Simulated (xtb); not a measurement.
prop-1-ynylcyclopropane (C6H8), SMILES C(#CC)C1CC1. All values are semi-empirical tight-binding results from xtb (GFN2-xTB unless named), good for trends rather than for accurate numbers. The structure is a stationary point at GFN2-xTB.

Optimised geometry:

Bonds (Å): C1–C2 1.447, C1–H7 1.090, C1–H8 1.090, C1–H9 1.090, C2–C3 1.200, C3–C4 1.430, C4–C5 1.506, C4–C6 1.506, C4–H10 1.085, C5–C6 1.495, C5–H11 1.080, C5–H12 1.080, C6–H13 1.080, C6–H14 1.080. Angles (°): C2–C1–H7 110.0, C2–C1–H8 110.1, C2–C1–H9 110.1, H7–C1–H8 108.8, H7–C1–H9 108.9, H8–C1–H9 108.9, C1–C2–C3 179.3, C2–C3–C4 179.0, C3–C4–C5 119.3, C3–C4–C6 119.3, C3–C4–H10 113.7, C5–C4–C6 59.5, C5–C4–H10 117.3, C6–C4–H10 117.3, C4–C5–C6 60.2, C4–C5–H11 117.6, C4–C5–H12 118.0, C6–C5–H11 118.0, C6–C5–H12 118.7, H11–C5–H12 114.0, C4–C6–C5 60.2, C4–C6–H13 117.7, C4–C6–H14 118.0, C5–C6–H13 118.0, C5–C6–H14 118.7, H13–C6–H14 114.0.
Charge 0, spin multiplicity 1.

Q: Estimate the properties. (Estimate from the structure and the level; the computed values follow.)

A: 
```yaml
orbital_gap: 6.20 eV
dipole_moment: 0.22 D
zero_point_energy: 73.3 kcal/mol
G − E(el) at 298.15 K (modified RRHO): 53.2 kcal/mol
static polarisability (D4 model): 64.5 bohr³
solvation energy, GFN2-xTB/ALPB(water): -1.0 kcal/mol
solvation energy, GFN2-xTB/ALPB(ether): -5.6 kcal/mol
```

Computed IR lines (harmonic; lines under 4 % of the strongest left out, lines within 3 cm⁻¹ merged):
ν (cm⁻¹): 951 (w), 1018 (w), 1029 (w), 1048 (w), 1072 (w), 1205 (m), 1397 (w), 1460 (w), 2995 (vs), 3006 (s), 3021 (s), 3086 (s), 3094 (m), 3111 (vs) (against the strongest line: vs over 80 %, s over 45 %, m over 15 %, w over 4 %, vw less)

Computed atomic charges and the Wiberg bond orders between heavy atoms:
charges (e) C1 -0.08, C2 -0.05, C3 -0.06, C4 0.00, C5 -0.06, C6 -0.06, H7 0.05, H8 0.05, H9 0.05, H10 0.04, H11 0.04, H12 0.03, H13 0.04, H14 0.03. Bond orders C1–C2 1.07, C2–C3 2.78, C3–C4 1.07, C4–C5 0.94, C4–C6 0.94, C5–C6 0.99.
